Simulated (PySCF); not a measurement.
Stepwise substitution at one centre (In OCH3-N(CH3)2). All species are isolated molecules in the gas phase. One relaxed conformer stands for each flexible species; it need not be the lowest. Strings in code marks are SMILES.

The LUMO from two functionals at the same geometries (PBE0-D4/def2-SVP), both in PySCF: PBE-D3(BJ)/def2-TZVP and B3LYP-D3(BJ)/def2-TZVP. B3LYP has the VWN-RPA correlation part, as in Gaussian. 

| species | B3LYP-D3(BJ)/def2-TZVP (eV) |
|---|---|
| 0 of 3 OCH3 replaced by N(CH3)2 (`C[O][In]([O]C)[O]C`) | -2.30 |
| 1 of 3 OCH3 replaced by N(CH3)2 (`C[O][In]([O]C)[N](C)C`) | -1.80 |
| 2 of 3 OCH3 replaced by N(CH3)2 | -1.35 |
| 3 of 3 OCH3 replaced by N(CH3)2 (`C[N](C)[In]([N](C)C)[N](C)C`) | -0.97 |

What does PBE-D3(BJ)/def2-TZVP give for each?


- 0 of 3 OCH3 replaced by N(CH3)2 (`C[O][In]([O]C)[O]C`): -2.88
- 1 of 3 OCH3 replaced by N(CH3)2 (`C[O][In]([O]C)[N](C)C`): -2.41
- 2 of 3 OCH3 replaced by N(CH3)2: -1.98
- 3 of 3 OCH3 replaced by N(CH3)2 (`C[N](C)[In]([N](C)C)[N](C)C`): -1.61
Over these rows, drawn at random from the members with no instability flagged (it was tested for open shells, ions and some series alone), PBE minus B3LYP-D3(BJ): mean -0.61 eV, from -0.64 eV to -0.58 eV.
